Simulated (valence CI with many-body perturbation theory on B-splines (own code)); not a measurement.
**Level structure of Lv85+**

Level of theory: valence CI with perturbative core correlation (CI+MBPT): three valence electrons over a frozen Dirac-Fock core [Ar] 3d10, radial functions for each j: 11 s, 11 p, 9 d, 7 f, 5 g, 2 h, 1 i, with the one-electron correlation potential Σ1 (screened to all orders), the two-electron term Σ2, the three-electron term Σ3, Breit, model QED; selected single and double excitations, second order for the rest (own B-spline code, finite nucleus).

No measured spectrum was set against this ion. As an estimate, large intervals hold to a few tenths of a per cent, small ones and those within an open d or f shell to about a per cent. The start configuration was taken from a lighter ion of the sequence.

Levels 46 to 67 of 67, with energies above the lowest level, (4s^2 4p1/2) J=1/2. "Leading %" is the weight of the configuration and term that name the level; weights of strongly mixed levels are sums over their largest components and can fall short. In the jj column 3d3/2^4 stands for four electrons in 3d with j = 3/2. Lifetimes count E1, E2, E3, M1 and M2 decay at the calculated energies, and are blank where another channel may lead or the interval is too uncertain; long ones can be off by a factor of two.

```
No.  Configuration  Term    J  E (eV)  Leading %  Lifetime                 Leading jj      g
 46         4s4p4d   ⁴F°  9/2  3092.7        100   76.7 ps     4s 4p3/2 4d5/2 (100 %)  1.317
 47         4s4p4d   ²D°  5/2  3113.2         45   90.8 fs     4s 4p3/2 4d5/2 (100 %)  1.347
 48          4p²4d    ²F  5/2  3120.6         47   34.0 fs   4p1/2 4p3/2 4d3/2 (97 %)  0.950
 49         4s4p4d   ²F°  7/2  3122.0         49    125 fs      4s 4p3/2 4d5/2 (99 %)  1.248
 50         4s4p4d   ²D°  3/2  3125.1         46    113 fs      4s 4p3/2 4d5/2 (99 %)  1.117
 51          4p²4d    ⁴F  3/2  3125.1         42   25.2 fs  4p1/2 4p3/2 4d3/2 (100 %)  0.887
 52          4p²4d    ⁴D  1/2  3125.9         80   25.0 fs  4p1/2 4p3/2 4d3/2 (100 %)  0.169
 53          4p²4d    ²G  7/2  3132.9         57   25.7 fs   4p1/2 4p3/2 4d3/2 (99 %)  1.000
 54         4s4p4d   ²F°  7/2  3135.8         63   20.3 fs     4s 4p3/2 4d5/2 (100 %)  1.219
 55         4s4p4d   ²P°  1/2  3145.0         82    223 fs      4s 4p3/2 4d5/2 (99 %)  0.752
 56         4s4p4d   ²P°  3/2  3151.6         72   19.7 fs     4s 4p3/2 4d5/2 (100 %)  1.305
 57         4s4p4d   ²D°  5/2  3157.0         60   20.0 fs      4s 4p3/2 4d5/2 (99 %)  1.112
 58          4p²4d    ²D  3/2  3157.4         41   10.8 fs   4p1/2 4p3/2 4d3/2 (97 %)  1.152
 59          4p²4d    ²D  5/2  3158.8         37   11.5 fs   4p1/2 4p3/2 4d3/2 (96 %)  1.127
 60          4p²4d    ²P  1/2  3160.7         38   12.3 fs   4p1/2 4p3/2 4d3/2 (96 %)  1.677
 61          4s4d²    ⁴F  3/2  3229.8         71   10.0 fs          4s 4d3/2^2 (97 %)  0.529
 62          4s4d²    ⁴F  5/2  3242.8         35   8.75 fs          4s 4d3/2^2 (94 %)  1.037
 63          4s4d²    ⁴P  1/2  3255.6         46   9.28 fs          4s 4d3/2^2 (96 %)  2.073
 64          4p²4d    ⁴D  7/2  3329.4         49   26.8 fs   4p1/2 4p3/2 4d5/2 (99 %)  1.299
 65          4p²4d    ²G  9/2  3334.9         63   40.4 fs   4p1/2 4p3/2 4d5/2 (95 %)  1.167
 66          4p²4d    ²P  3/2  3341.7         51   28.7 fs   4p1/2 4p3/2 4d5/2 (98 %)  1.315
 67          4p²4d    ²D  5/2  3344.0         40   30.4 fs   4p1/2 4p3/2 4d5/2 (96 %)  1.093
```

The run behind this took 2 min on one thread of Arm Neoverse V1. The host was shared, so the time is rough.
